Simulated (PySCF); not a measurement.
**Bh⁷⁵⁺ (bohrium, charge +75): r2SCAN calculation**

Configuration: [Ar] 3d10 4s2 4p2, high-spin 3P determinant. All numbers are calculated (PySCF 2.14, the spin-free X2C one-electron Hamiltonian (Gaussian nucleus), in an even-tempered Gaussian basis (17 s from 14 bohr⁻², ratio 2.5; 14 p from 19 bohr⁻², ratio 2.5; 7 d from 33 bohr⁻², ratio 2.5; 4 f from 85 bohr⁻², ratio 2.7; 4 g from 130 bohr⁻², ratio 2.7)).

```json
{
  "Total energy": "-36090.99 hartree",
  "One-electron energy": "-40798.40 hartree",
  "Hartree (Coulomb) energy": "5146.18 hartree",
  "Exchange-correlation energy": "-438.76 hartree",
  "⟨S²⟩": "2.0001",
  "⟨L²⟩": "2.000",
  "Sum of ⟨r⟩": "3.371 bohr",
  "Sum of ⟨r²⟩": "0.5506 bohr²",
  "Traceless quadrupole moment −½Σ⟨3z² − r²⟩ along its main axis": "0.0272 e·bohr²",
  "Time after the integrals": "roughly 5 core-seconds"
}
```

```json
{"shell": "1s α", "electrons": "1", "mean orbital energy (hartree)": "-6407.46869", "spread (hartree)": "0", "rms radius, mean of both spins (bohr)": "0.0118"}
{"shell": "1s β", "electrons": "1", "mean orbital energy (hartree)": "-6407.23546", "spread (hartree)": "0", "rms radius, mean of both spins (bohr)": "0.0118"}
{"shell": "2s α", "electrons": "1", "mean orbital energy (hartree)": "-1429.36411", "spread (hartree)": "0", "rms radius, mean of both spins (bohr)": "0.0482"}
{"shell": "2s β", "electrons": "1", "mean orbital energy (hartree)": "-1429.30329", "spread (hartree)": "0", "rms radius, mean of both spins (bohr)": "0.0482"}
{"shell": "2p α", "electrons": "3", "mean orbital energy (hartree)": "-1165.08748", "spread (hartree)": "0.05252", "rms radius, mean of both spins (bohr)": "0.0477"}
{"shell": "2p β", "electrons": "3", "mean orbital energy (hartree)": "-1164.93845", "spread (hartree)": "0.19882", "rms radius, mean of both spins (bohr)": "0.0477"}
{"shell": "3s α", "electrons": "1", "mean orbital energy (hartree)": "-510.56620", "spread (hartree)": "0", "rms radius, mean of both spins (bohr)": "0.122"}
{"shell": "3s β", "electrons": "1", "mean orbital energy (hartree)": "-510.43866", "spread (hartree)": "0", "rms radius, mean of both spins (bohr)": "0.122"}
{"shell": "3p α", "electrons": "3", "mean orbital energy (hartree)": "-437.90489", "spread (hartree)": "0.22727", "rms radius, mean of both spins (bohr)": "0.130"}
{"shell": "3p β", "electrons": "3", "mean orbital energy (hartree)": "-437.75509", "spread (hartree)": "0.34024", "rms radius, mean of both spins (bohr)": "0.130"}
{"shell": "3d α", "electrons": "5", "mean orbital energy (hartree)": "-385.78652", "spread (hartree)": "0.20958", "rms radius, mean of both spins (bohr)": "0.120"}
{"shell": "3d β", "electrons": "5", "mean orbital energy (hartree)": "-385.63150", "spread (hartree)": "0.30921", "rms radius, mean of both spins (bohr)": "0.120"}
{"shell": "4s α", "electrons": "1", "mean orbital energy (hartree)": "-250.57703", "spread (hartree)": "0", "rms radius, mean of both spins (bohr)": "0.245"}
{"shell": "4s β", "electrons": "1", "mean orbital energy (hartree)": "-249.70437", "spread (hartree)": "0", "rms radius, mean of both spins (bohr)": "0.245"}
{"shell": "4p α", "electrons": "2", "mean orbital energy (hartree)": "-223.71868", "spread (hartree)": "0", "rms radius, mean of both spins (bohr)": "0.262"}
```

Spin-orbit coupling is strong in this species (close to jj coupling), so the high-spin LS determinant is a model state, not a physical level.

Densities and radii are taken from the X2C orbitals without a picture-change correction, which distorts them close to the nucleus.
